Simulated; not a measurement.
Results at the PBE0-D4/def2-TZVP geometry: size of the dipole moment (ωB97M-V/def2-TZVPP) 0.85 D; HOMO–LUMO gap (PBE0/def2-TZVPP) 6.01 eV; size of the dipole moment (B3LYP/def2-TZVPP) 0.86 D.

Each molecule was computed in one conformer, which needn't be the lowest.

(1) Which molecule gave them?
A. `OC[Si]1(Cl)CS1`
B. `O[SiH](I)CF`
C. `[SiH3]NPS`
D. `OP([SiH3])[SiH3]`

Answers

(1) D. The others give `[SiH3]NPS`: 1.58, 6.85, 1.56; `O[SiH](I)CF`: 1.40, 7.51, 1.42; `OC[Si]1(Cl)CS1`: 0.87, 7.18, 0.84.

B3LYP here is the variant with VWN-RPA as its local correlation; programs differ in this.

Wall time of a run on species here: PBE0-D4/def2-TZVP vibrational analysis, 3.3 min. It ran on 2 threads of Arm Neoverse V2. Shared host; development build.
